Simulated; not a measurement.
**Nudged elastic band run: C₂H₇ClSn**

Input file:

```yaml
crystal:
  periodic: [false, false, false]
  atoms:
    - { symbol: Sn, position_ang: [0.113666, 0.027495, 0.40347] }
    - { symbol: H, position_ang: [-0.460007, -0.270912, 1.993753] }
    - { symbol: C, position_ang: [2.249329, 0.086553, 0.283535] }
    - { symbol: H, position_ang: [2.669675, -0.859212, 0.651685] }
    - { symbol: H, position_ang: [2.550954, 0.23007, -0.763208] }
    - { symbol: H, position_ang: [2.640654, 0.916418, 0.890014] }
    - { symbol: C, position_ang: [-0.839397, 1.705108, -0.523763] }
    - { symbol: H, position_ang: [-1.909042, 1.493886, -0.658164] }
    - { symbol: H, position_ang: [-0.723787, 2.60167, 0.102645] }
    - { symbol: H, position_ang: [-0.383327, 1.88891, -1.506385] }
    - { symbol: Cl, position_ang: [-0.543316, -1.861286, -0.870583] }
basis:
  gaussian: { orbitals: def2-SVP }
hamiltonian:
  xc: pbe0
  dispersion: d4
neb:
  order_check: false
  images: 5
  f_tol: 0.05
  max_iterations: 60
  final_atoms:
    - { symbol: Sn, position_ang: [-1.12026112, -0.23313805, 0.69800743] }
    - { symbol: H, position_ang: [1.54819092, 0.24126373, 1.61497815] }
    - { symbol: C, position_ang: [2.18018256, 0.22153533, 0.71173814] }
    - { symbol: H, position_ang: [1.78061396, -0.48778041, -0.02664396] }
    - { symbol: H, position_ang: [2.2298625, 1.22695805, 0.27370983] }
    - { symbol: H, position_ang: [3.18531952, -0.1045304, 1.01205408] }
    - { symbol: C, position_ang: [-0.947029, 1.50990335, -0.62554632] }
    - { symbol: H, position_ang: [-1.91472711, 1.64934867, -1.13813657] }
    - { symbol: H, position_ang: [-0.71806046, 2.42970853, -0.06472685] }
    - { symbol: H, position_ang: [-0.18016237, 1.33404015, -1.39411066] }
    - { symbol: Cl, position_ang: [-0.6785274, -1.82860895, -1.05832427] }
  initial_path:
    images:
      - { positions_ang: [[0.113666, 0.027495, 0.40347], [-0.460007, -0.270912, 1.993753], [2.249329, 0.086553, 0.283535], [2.669675, -0.859212, 0.651685], [2.550954, 0.23007, -0.763208], [2.640654, 0.916418, 0.890014], [-0.839397, 1.705108, -0.523763], [-1.909042, 1.493886, -0.658164], [-0.723787, 2.60167, 0.102645], [-0.383327, 1.88891, -1.506385], [-0.543316, -1.861286, -0.870583]] }
      - { positions_ang: [[0.07831005, 0.01608182, 0.26861586], [0.04412847, -0.17882054, 1.87363586], [2.2503189, 0.06553551, 0.42041883], [2.65128963, -0.91202743, 0.62266065], [2.46529454, 0.3377795, -0.60226917], [2.72593696, 0.79432106, 1.06958828], [-0.90258586, 1.71488931, -0.58751913], [-1.96532543, 1.48478202, -0.75888011], [-0.82320256, 2.5738279, 0.09214921], [-0.43003877, 1.96577453, -1.54594774], [-0.72872395, -1.90344368, -0.84945354]] }
      - { positions_ang: [[0.0429541, 0.00466865, 0.13376173], [0.54826395, -0.08672909, 1.75351871], [2.2513088, 0.04451802, 0.55730266], [2.63290426, -0.96484285, 0.5936363], [2.37963509, 0.44548901, -0.44133033], [2.81121992, 0.67222412, 1.24916256], [-0.96577471, 1.72467061, -0.65127526], [-2.02160886, 1.47567803, -0.85959621], [-0.92261811, 2.5459858, 0.08165341], [-0.47675054, 2.04263905, -1.58551048], [-0.91413189, -1.94560136, -0.82832408]] }
      - { positions_ang: [[0.00759815, -0.00674453, -0.00109241], [1.05239942, 0.00536237, 1.63340157], [2.25229871, 0.02350054, 0.69418649], [2.61451888, -1.01765828, 0.56461195], [2.29397563, 0.55319851, -0.2803915], [2.89650287, 0.55012718, 1.42873684], [-1.02896357, 1.73445192, -0.71503139], [-2.07789229, 1.46657405, -0.96031232], [-1.02203367, 2.5181437, 0.07115762], [-0.52346231, 2.11950358, -1.62507323], [-1.09953984, -1.98775904, -0.80719463]] }
      - { positions_ang: [[-0.36835494, -0.08220903, 0.23194087], [1.21766325, 0.08399615, 1.62726043], [2.22825999, 0.08951213, 0.70003704], [2.33655058, -0.84103232, 0.36752665], [2.27260459, 0.77778503, -0.09569106], [2.99277509, 0.33190799, 1.28984259], [-1.00165205, 1.6596024, -0.68520303], [-2.02350389, 1.52749892, -1.01958707], [-0.92070926, 2.48866531, 0.0258628], [-0.40902899, 1.85768243, -1.5480857], [-0.95920236, -1.93470901, -0.89090451]] }
      - { positions_ang: [[-0.74430803, -0.15767354, 0.46497415], [1.38292709, 0.16262994, 1.62111929], [2.20422128, 0.15552373, 0.70588759], [2.05858227, -0.66440637, 0.17044134], [2.25123354, 1.00237154, 0.08900938], [3.08904731, 0.1136888, 1.15094833], [-0.97434052, 1.58475287, -0.65537468], [-1.9691155, 1.5884238, -1.07886182], [-0.81938486, 2.45918692, -0.01943203], [-0.29459568, 1.59586129, -1.47109818], [-0.81886488, -1.88165898, -0.97461439]] }
      - { positions_ang: [[-1.12026112, -0.23313805, 0.69800743], [1.54819092, 0.24126373, 1.61497815], [2.18018256, 0.22153533, 0.71173814], [1.78061396, -0.48778041, -0.02664396], [2.2298625, 1.22695805, 0.27370983], [3.18531952, -0.1045304, 1.01205408], [-0.947029, 1.50990335, -0.62554632], [-1.91472711, 1.64934867, -1.13813657], [-0.71806046, 2.42970853, -0.06472685], [-0.18016237, 1.33404015, -1.39411066], [-0.6785274, -1.82860895, -1.05832427]] }
```

Run as:

```bash
$ dft run input.yaml --threads 2 --pin off --max-ram 3072MiB --backend cpu --events-out ev --progress --plain --runs-dir out
```

Output, in part (warnings, iteration lines, the closing report on the highest movable image, with atoms numbered from 0):

```
NEB end point (image 0): max|allowed force component| = 1.084e-2 eV/Å (the criterion of neb.relax_end_points is 1.000e-2)
NEB end point (image 6): max|allowed force component| = 2.019e-2 eV/Å (the criterion of neb.relax_end_points is 1.000e-2)
NEB iter   1: max|band force component| = 4.983e0 eV/Å  barrier→ = 4.9275 eV  barrier← = 5.0481 eV  Δτ_max = 0.2000 Å  (308 SCF iters)
NEB iter   2: max|band force component| = 2.361e0 eV/Å  barrier→ = 3.6628 eV  barrier← = 3.7833 eV  Δτ_max = 0.1987 Å  (157 SCF iters)
NEB iter   3: max|band force component| = 2.008e0 eV/Å  barrier→ = 3.0444 eV  barrier← = 3.1649 eV  Δτ_max = 0.2000 Å  (145 SCF iters)
NEB iter   4: max|band force component| = 1.090e0 eV/Å  barrier→ = 2.5846 eV  barrier← = 2.7051 eV  Δτ_max = 0.2000 Å  (141 SCF iters)
NEB iter   5: max|band force component| = 7.153e-1 eV/Å  barrier→ = 2.4392 eV  barrier← = 2.5597 eV  Δτ_max = 0.2000 Å  (143 SCF iters)
NEB iter   6: max|band force component| = 1.260e0 eV/Å  barrier→ = 2.4802 eV  barrier← = 2.6007 eV  CI = image 3  Δτ_max = 0.2000 Å  (144 SCF iters)
NEB iter   7: max|band force component| = 3.720e-1 eV/Å  barrier→ = 2.5321 eV  barrier← = 2.6526 eV  CI = image 3  Δτ_max = 0.1698 Å  (143 SCF iters)
NEB iter   8: max|band force component| = 1.933e-1 eV/Å  barrier→ = 2.4870 eV  barrier← = 2.6075 eV  CI = image 3  Δτ_max = 0.1975 Å  (143 SCF iters)
NEB iter   9: max|band force component| = 2.145e-1 eV/Å  barrier→ = 2.4876 eV  barrier← = 2.6081 eV  CI = image 3  Δτ_max = 0.0681 Å  (141 SCF iters)
NEB iter  10: max|band force component| = 8.092e-2 eV/Å  barrier→ = 2.4721 eV  barrier← = 2.5927 eV  CI = image 3  Δτ_max = 0.0548 Å  (140 SCF iters)
NEB iter  11: max|band force component| = 5.443e-2 eV/Å  barrier→ = 2.4700 eV  barrier← = 2.5905 eV  CI = image 3  Δτ_max = 0.0806 Å  (140 SCF iters)
NEB iter  12: max|band force component| = 8.066e-2 eV/Å  barrier→ = 2.4669 eV  barrier← = 2.5874 eV  CI = image 3  Δτ_max = 0.0402 Å  (136 SCF iters)
NEB iter  13: max|band force component| = 5.918e-2 eV/Å  barrier→ = 2.4653 eV  barrier← = 2.5859 eV  CI = image 3  Δτ_max = 0.0402 Å  (139 SCF iters)
NEB iter  14: max|band force component| = 6.330e-2 eV/Å  barrier→ = 2.4638 eV  barrier← = 2.5843 eV  CI = image 3  Δτ_max = 0.0402 Å  (138 SCF iters)
NEB iter  15: max|band force component| = 6.263e-2 eV/Å  barrier→ = 2.4621 eV  barrier← = 2.5827 eV  CI = image 3  Δτ_max = 0.0805 Å  (137 SCF iters)
NEB iter  16: max|band force component| = 6.636e-2 eV/Å  barrier→ = 2.4590 eV  barrier← = 2.5795 eV  CI = image 3  Δτ_max = 0.0804 Å  (141 SCF iters)
NEB iter  17: max|band force component| = 7.368e-2 eV/Å  barrier→ = 2.4560 eV  barrier← = 2.5765 eV  CI = image 3  Δτ_max = 0.0803 Å  (142 SCF iters)
NEB iter  18: max|band force component| = 7.730e-2 eV/Å  barrier→ = 2.4533 eV  barrier← = 2.5738 eV  CI = image 3  Δτ_max = 0.0802 Å  (142 SCF iters)
NEB iter  19: max|band force component| = 8.574e-2 eV/Å  barrier→ = 2.4510 eV  barrier← = 2.5715 eV  CI = image 3  Δτ_max = 0.0802 Å  (141 SCF iters)
NEB iter  20: max|band force component| = 9.738e-2 eV/Å  barrier→ = 2.4494 eV  barrier← = 2.5699 eV  CI = image 3  Δτ_max = 0.0401 Å  (142 SCF iters)
NEB iter  21: max|band force component| = 8.673e-2 eV/Å  barrier→ = 2.4488 eV  barrier← = 2.5693 eV  CI = image 3  Δτ_max = 0.0401 Å  (136 SCF iters)
NEB iter  22: max|band force component| = 6.551e-2 eV/Å  barrier→ = 2.4485 eV  barrier← = 2.5690 eV  CI = image 3  Δτ_max = 0.0388 Å  (138 SCF iters)
NEB iter  23: max|band force component| = 3.013e-2 eV/Å  barrier→ = 2.4483 eV  barrier← = 2.5689 eV  CI = image 3  Δτ_max = 0.0000 Å  (271 SCF iters)
Total energy: -20528.95748682 eV, -754.4252726135 hartree
Atom 0 at    -0.448429    -0.024129     0.718394 Å, force     0.004350    -0.006510    -0.003007 eV/Å
Atom 1 at     0.796123    -0.091993     1.880762 Å, force     0.000315    -0.001657    -0.002715 eV/Å
Atom 2 at     1.955093     0.247040     0.450966 Å, force    -0.009023     0.005791     0.009065 eV/Å
Atom 3 at     2.040443    -0.301234    -0.498860 Å, force    -0.002543     0.003423    -0.004250 eV/Å
Atom 4 at     2.116936     1.327634     0.337246 Å, force     0.009311     0.000773    -0.006463 eV/Å
Atom 5 at     2.648817    -0.177706     1.188380 Å, force    -0.002914    -0.000999     0.003964 eV/Å
Atom 6 at    -0.773806     1.559022    -0.701559 Å, force     0.003444    -0.001110     0.002607 eV/Å
Atom 7 at    -1.846882     1.647725    -0.911363 Å, force     0.000007    -0.001323     0.000698 eV/Å
Atom 8 at    -0.394313     2.497002    -0.274033 Å, force     0.000640     0.000340    -0.000574 eV/Å
Atom 9 at    -0.224373     1.302046    -1.616927 Å, force    -0.001135     0.001175    -0.001457 eV/Å
Atom 10 at    -0.504207    -2.026707    -0.570008 Å, force    -0.002451     0.000098     0.002132 eV/Å
Dipole moment:     0.076794     0.627383     0.164198 e Å
```

The run converged. Neighbouring images differ by up to 2.4 eV, so the band resolves the path poorly. A vibrational analysis at the climbing image gives one clearly imaginary mode, 1125i cm⁻¹: a first-order saddle point. The orbitals stay closed-shell, which can raise the energy where a bond breaks towards radicals; this wasn't checked here.

Final band (atoms are numbered from 1 in the order of the input):

```csv
image,path coordinate (Å),energy (eV),Sn1–H2 (Å),Sn1–C3 (Å),H2–C3 (Å)
0,0.00,0.00,1.72,2.14,3.22
1,1.39,0.01,1.72,2.14,3.23
2,2.77,0.08,1.70,2.13,3.08
3,4.16,2.45,1.70,2.43,1.87
4,4.82,0.56,1.99,2.69,1.22
5,5.48,-0.10,2.52,3.18,1.11
6,6.14,-0.12,2.86,3.33,1.10
```

Run time: 4 min on 2 threads of Intel(R) Xeon(R) 6975P-C (Granite Rapids), with other jobs on the host, peak memory 0.28 GiB.
